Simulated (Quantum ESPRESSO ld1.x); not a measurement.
All-electron atom: Ra II in [Rn] 7s1. All-electron calculation, scalar-relativistic Kohn-Sham, LDA (Slater exchange, Perdew-Zunger correlation), spin-polarised, spherical densities, point nucleus; open shells are filled with parallel spins first. Program: ld1.x of Quantum ESPRESSO 7.5.

X-ray form factor f0, the Fourier transform of the density (f0(0) = 87):

| sin(theta)/lambda (1/angstrom) | f0 (electrons) |
|---|---|
| 0.05 | 85.633 |
| 0.1 | 82.263 |
| 0.15 | 78.078 |
| 0.2 | 73.747 |
| 0.25 | 69.568 |
| 0.3 | 65.682 |
| 0.4 | 58.859 |
| 0.5 | 53.018 |
| 0.6 | 47.908 |
| 0.8 | 39.608 |
| 1 | 33.342 |
| 1.25 | 27.249 |
| 1.5 | 22.498 |
| 2 | 16.534 |

The run behind this needed 1 s of wall time on one thread (processor not recorded).
